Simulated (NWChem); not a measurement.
```json
[
 {"": "A", "SMILES": "C1=CCCC1", "formula": "C5H8", "geometry optimised at": "PBE0/def2-SVP"},
 {"": "B", "SMILES": "ClBr", "formula": "BrCl", "geometry optimised at": "PBE0/def2-SVP"},
 {"": "C", "SMILES": "FC(F)Cl", "formula": "CHClF2", "geometry optimised at": "PBE0/def2-SVP"},
 {"": "D", "SMILES": "C(Cl)(F)(F)F", "formula": "CClF3", "geometry optimised at": "PBE0/def2-SVP"}
]
```

Q: Rank by dipole moment, lowest first, as NWChem gives it at B3LYP/STO-3G. Flexible species stand in one conformer each, which need not be the lowest.

A: A (0.19 D), B (1.11 D), D (1.54 D), C (1.86 D)
